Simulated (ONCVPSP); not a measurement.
# Ac (Z = 89), ONCV: configuration errors across variants

ONCVPSP 4.0.1 input, shortened (lines: element, Z, core and valence counts, functional; n l f; lmax; l rc ep ncon nbas qcut; lloc lpopt rc5 dvloc0; l nproj debl; icmod fcfact rcfact), PBE, scalar-relativistic:

```
  Ac 89.00   15    2        4      upf
    1    0    2.00
    2    0    2.00
    2    1    6.00
    3    0    2.00
    3    1    6.00
    3    2   10.00
    4    0    2.00
    4    1    6.00
    4    2   10.00
    4    3   14.00
    5    0    2.00
    5    1    6.00
    5    2   10.00
    6    0    2.00
    6    1    6.00
    6    2    1.00
    7    0    2.00
    3
    0    3.95    0.00    4    9    1.50
    1    4.35    0.09    4    7    2.30
    2    3.35    0.00    4    8    3.20
    3    3.45    0.40    4    7    3.40
    2    5    3.35    0.00
    0    2    0.90
    1    1    0.50
    2    0    1.20
    3    2    3.70
    3    1.50    1.75
```

In the p channel the program set the typed energies aside and used 0.050 Ha. In the f channel the program set the typed energies aside and used 0.001, 3.701 Ha.

All-electron excitation energies from the reference (eV): (1) 6d1 7s1 6.260; (2) 6d1 7s0 17.508; (3) 6d1 7s1.5 2.538; (4) 6d1.5 7s1.5 0.859.

Errors AE − PS in meV (a dash: test not solved or not reliable):

```csv
change,(1),(2),(3),(4),bound ghosts,GHOST(+) flags above zero
base,-66,-283,-15,-2.2,none,"s, p"
"core correction Teter function, fcfact 2, rcfact 1.75",-79,-356,-18,-3.4,none,"s, p"
"core correction Teter function, fcfact 2.7, rcfact 1.75",-94,-438,-21,-4.7,none,"s, p"
"core correction Teter function, fcfact 3.4, rcfact 1.75",-107,-503,-24,-5.7,none,"s, p"
"core correction Teter function, fcfact 4.7, rcfact 1.75",-126,-596,-29,-7.0,none,"s, p"
"core correction Teter function, fcfact 5.4, rcfact 1.75",-134,–,-30,-7.5,none,"s, p"
"core correction Teter function, fcfact 6.3, rcfact 1.75",-144,-678,-32,-8.1,none,"s, p"
"core correction Teter function, fcfact 6.9, rcfact 1.75",-149,-702,-34,-8.4,none,"s, p"
"core correction Teter function, fcfact 7.6, rcfact 1.75",-155,-727,-35,-8.8,none,"s, p"
```

Problem. Give the same row for: core correction Teter function, fcfact 4, rcfact 1.75.

Solution. -117, -550, -26, -6.3; bound ghosts: none; GHOST(+) flags above zero: s, p.

Cost: 10 timed runs behind this needed 5.9 to 8.8 s of wall time each (median 6.8 s), on one thread (processor not recorded).
